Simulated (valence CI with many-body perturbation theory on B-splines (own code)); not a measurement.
## Md XXXIX: calculated level list

Level of theory: valence CI with perturbative core correlation (CI+MBPT): three valence electrons over a frozen Dirac-Fock core [Kr] 4d10 4f14, radial functions for each j: 9 s, 9 p, 8 d, 6 f, 3 g, 1 h, with the one-electron correlation potential Σ1 (screened to all orders), the two-electron term Σ2, the three-electron term Σ3, Breit, model QED; selected single and double excitations, second order for the rest, scaled by the run's own slope (own B-spline code, finite nucleus).

The last digits are not significant, and no measured levels were compared; by estimate large intervals hold to a few tenths of a per cent, small ones and those within an open d or f shell to about a per cent. The list stops below the first excitations out of the core.

Levels 1 to 7 of 7, with energies above the lowest level, (5s^2 5p1/2) J=1/2. "Leading %" is the weight of the configuration and term that name the level; weights of strongly mixed levels are sums over their largest components and can fall short, so below about 35 % the name and the second component can differ from the true leading terms, or belong to a minority configuration. In the jj column 3d3/2^4 stands for four electrons in 3d with j = 3/2. Lifetimes count E1, E2, E3, M1 and M2 decay at the calculated energies, and are blank where another channel may lead or the interval is too uncertain; long ones can be off by a factor of two.

```
No.  Configuration  Term    J  E (eV)  Leading %  Lifetime      g  Second component              Leading jj
  1          5s²5p   ²P°  1/2    0.00        100            0.660                        5s^2 5p1/2 (100 %)
  2          5s5p²    ⁴P  1/2   87.09         51   23.6 ps  2.100     31 % 5s5p² ²S       5s 5p1/2^2 (99 %)
  3          5s²5p   ²P°  3/2  135.25        100   32.7 ns  1.330                        5s^2 5p3/2 (100 %)
  4          5s5p²    ⁴P  3/2  212.21         89   65.5 ps  1.639      9 % 5s5p² ²D  5s 5p1/2 5p3/2 (100 %)
  5          5s5p²    ²D  5/2  218.61         62   53.5 ps  1.345     37 % 5s5p² ⁴P   5s 5p1/2 5p3/2 (99 %)
  6          5s5p²    ²D  3/2  226.65         60   1.07 ps  1.011     36 % 5s5p² ²P   5s 5p1/2 5p3/2 (97 %)
  7          5s5p²    ²P  1/2  227.37         69    692 fs  1.279     30 % 5s5p² ⁴P   5s 5p1/2 5p3/2 (99 %)
```

The ionisation energy to 5s² ¹S0 of the next ion comes out as 1498.6 eV (NIST: 1480 ± 70 eV (theoretical)). All 7 levels together are meant to be complete up to 267.70 eV.

The calculation behind this took 72 s on one thread of Arm Neoverse V2. The host was shared with other jobs, which can slow a run.
